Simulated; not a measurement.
Species: Ac23+. Configuration: [Kr] 4d10 4f14 5s2 5p4 (the NIST ground configuration).

All-electron calculation, Dirac Kohn-Sham, PBE, spin-unpolarised, spherical densities, point nucleus; open shells are shared between the two j in proportion to 2j + 1. Program: a radial shooting solver on a logarithmic mesh with Libxc functionals.

Energy parts (eV):
total: -696124.84
kinetic: 840675.46
electron-nucleus: -1749084.50
Hartree: 223970.17
exchange-correlation: -11685.96

Orbitals (lengths in bohr, moments of r in powers of bohr; <r^-3> diverges for s and p1/2; r(90%) holds 90 % of the orbital's charge):
| orbital | occ. | eigenvalue (eV) | <r^-3> | r(90%) | <r^2> | <r^4> |
|---|---|---|---|---|---|---|
| 1s1/2 | 2 | -107456.1 | - | 0.0264 | 0.0002867 | 2.327e-07 |
| 2s1/2 | 2 | -20270.68 | - | 0.0937 | 0.004248 | 0.00003211 |
| 2p1/2 | 2 | -19542.72 | - | 0.0815 | 0.002949 | 0.00001856 |
| 2p3/2 | 4 | -16289.88 | 31350 | 0.0945 | 0.004118 | 0.00003330 |
| 3s1/2 | 2 | -5460.208 | - | 0.228 | 0.02744 | 0.001143 |
| 3p1/2 | 2 | -5131.026 | - | 0.220 | 0.02474 | 0.0009754 |
| 3p3/2 | 4 | -4386.755 | 7679 | 0.244 | 0.03090 | 0.001494 |
| 3d3/2 | 4 | -3861.931 | 1363 | 0.219 | 0.02327 | 0.0009532 |
| 3d5/2 | 6 | -3708.212 | 1068 | 0.226 | 0.02492 | 0.001079 |
| 4s1/2 | 2 | -1752.664 | - | 0.481 | 0.1274 | 0.02324 |
| 4p1/2 | 2 | -1605.742 | - | 0.485 | 0.1275 | 0.02381 |
| 4p3/2 | 4 | -1412.819 | 2014 | 0.533 | 0.1550 | 0.03490 |
| 4d3/2 | 4 | -1177.416 | 334.0 | 0.543 | 0.1548 | 0.03673 |
| 4d5/2 | 6 | -1141.278 | 255.6 | 0.557 | 0.1634 | 0.04080 |
| 4f5/2 | 6 | -832.5201 | 62.50 | 0.566 | 0.1563 | 0.04269 |
| 4f7/2 | 8 | -823.1862 | 58.83 | 0.573 | 0.1604 | 0.04479 |
| 5s1/2 | 2 | -751.6435 | - | 0.937 | 0.5007 | 0.3419 |
| 5p1/2 | 1.33333 | -692.0647 | - | 0.969 | 0.5314 | 0.3885 |
| 5p3/2 | 2.66667 | -637.9297 | 580.7 | 1.04 | 0.6198 | 0.5253 |
| 5d3/2 | 0 | -544.9651 | 90.91 | 1.12 | 0.7007 | 0.6835 |
| 5d5/2 | 0 | -535.1330 | 70.46 | 1.14 | 0.7279 | 0.7363 |
| 6s1/2 | 0 | -421.6390 | - | 1.58 | 1.466 | 2.842 |
| 6p1/2 | 0 | -394.2437 | - | 1.64 | 1.573 | 3.287 |
| 6p3/2 | 0 | -371.4177 | 249.9 | 1.74 | 1.766 | 4.132 |

The highest occupied level is 5p3/2 at -637.93 eV. Summed over all electrons, <r^2> = 8.815 bohr^2, which gives a Langevin (diamagnetic) susceptibility term of -6.98 x 10^-6 cm^3/mol.

Time and hardware: the calculation behind this took 0.14 s (wall time) on one thread of AMD EPYC 7R43. The host was shared, so the time is rough.
